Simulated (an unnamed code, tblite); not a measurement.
Cost and result up the ladder for Mn(dadMe)Br2 (C₄H₈Br₂MnN₂) (17 atoms). The state is a sextet with charge 0. Geometry: PBE-D4/def2-SVP.

```xyz
17

Mn    0.627    1.263    0.627
N    -1.026   -0.057    0.875
C    -1.918   -0.073    2.014
C    -1.000   -1.050    0.028
C    -0.019   -1.005   -1.045
N     0.937   -0.120   -0.962
C     1.900    0.038   -2.031
H    -1.305    0.010    2.936
H    -2.547   -0.988    2.058
H    -2.571    0.824    1.984
H    -1.696   -1.910    0.108
H    -0.101   -1.704   -1.901
H     1.728   -0.664   -2.876
H     1.847    1.086   -2.393
H     2.925   -0.110   -1.630
Br    1.536    1.172    2.817
Br    0.684    3.287   -0.609
```

The unnamed code on 4 threads of Arm Neoverse V2 on a shared host; xTB runs through tblite. Times are rough, summed over both states, and most runs start from the orbitals of an earlier one. No level here is sound enough to serve as a yardstick. The other state is a quintet, and no other spin of it was run.

The xTB rows come from tblite. HOMO above LUMO, or a gap near zero within one spin, warns that the state may not be the lowest or that an electron is smeared out. The order of the spin states hangs on the level: the quartet lies 0.06 eV below the sextet at PBE-D4/def2-TZVP, but 0.24 eV above it at r2SCAN-D4/def2-TZVP. The quartet is doubtful at PBE-D4/def2-TZVP (⟨S²⟩ 4.22, where a pure state has 3.75). The quartet is doubtful at r2SCAN-D4/def2-TZVP (⟨S²⟩ 4.45, where a pure state has 3.75).

Run but left out: PBE0-D4/def2-TZVP (charge +1 quintet: ⟨S²⟩ 6.42, where a pure state has 6.00).

Raw xTB energies of ions are shifted by several eV, and xTB has no spin-polarisation term.

```
                            level  functions  wall time  vertical IE (eV)                                                                                 remarks
                         GFN2-xTB         59          –             11.91                                                                                       –
                         GFN1-xTB         67          –             12.16                                                                                       –
                 PBE-D4/def2-TZVP        375       48 s              7.48  gap within one spin near zero (+1 quintet), spin-contaminated (⟨S²⟩ 6.16) (+1 quintet)
r2SCAN-D4/def2-TZVP (with forces)        375    1.9 min              7.79                                              spin-contaminated (⟨S²⟩ 6.27) (+1 quintet)
```
